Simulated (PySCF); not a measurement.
Species: C6H7GaN2.
SMILES with atom numbers: `[N:1]#[C:2][c:3]1[cH:4][cH:5][n+:6]([GaH3-:7])[cH:8][cH:9]1` (hydrogens: H10 on C4; H11 on C5; H12, H13, H14 on Ga7; H15 on C8; H16 on C9)

Computed with PySCF at PBE0/pcSseg-1, non-relativistic, on one gas-phase PBE0-D3(BJ)/def2-SVP geometry that isn't relaxed in the solvent. The solvent is an IEF-PCM continuum (cavity from Bondi-type radii × 1.2). The model holds no explicit solvent molecules, cavitation or dispersion. Spin–orbit coupling is left out although an atom past zinc is present.

```
run  E − E(gas) (kJ/mol)  HOMO (eV)  HOMO–LUMO gap (eV)  dipole (D)
gas                 0.00      -7.62                4.41        2.42
  P               -39.91      -7.91                5.18        2.70
  Q               -34.97      -7.87                5.09        2.67
```

Task: The runs were made in chloroform and tetrahydrofuran. Which run belongs to which solvent?

Result: P = tetrahydrofuran, Q = chloroform. The dielectric constants are 4.711 (chloroform), 7.426 (tetrahydrofuran), and the energy falls further as ε rises. In this model the ground state sees the solvent through ε alone.

Task: How constant is the ratio of the lowering to (ε − 1)/(2ε + 1)?

Result: 
```tsv
solvent	(ε − 1)/(2ε + 1)	E − E(gas) (kJ/mol)	ratio (kJ/mol)	polarisation term (kJ/mol)
chloroform	0.356	-34.97	-98.2	-39.80
tetrahydrofuran	0.405	-39.91	-98.4	-46.21
```

The ratio changes by +0.2 % in size from chloroform to tetrahydrofuran. The polarisation term is half the interaction of the solute with the induced surface charges.

Cost: 3 timed runs behind this (PBE0/pcSseg-1 NMR shielding; inputs of 16 atoms) needed 36 to 44 s of wall time each, on one thread of Arm Neoverse V1. The hosts were shared with other jobs.
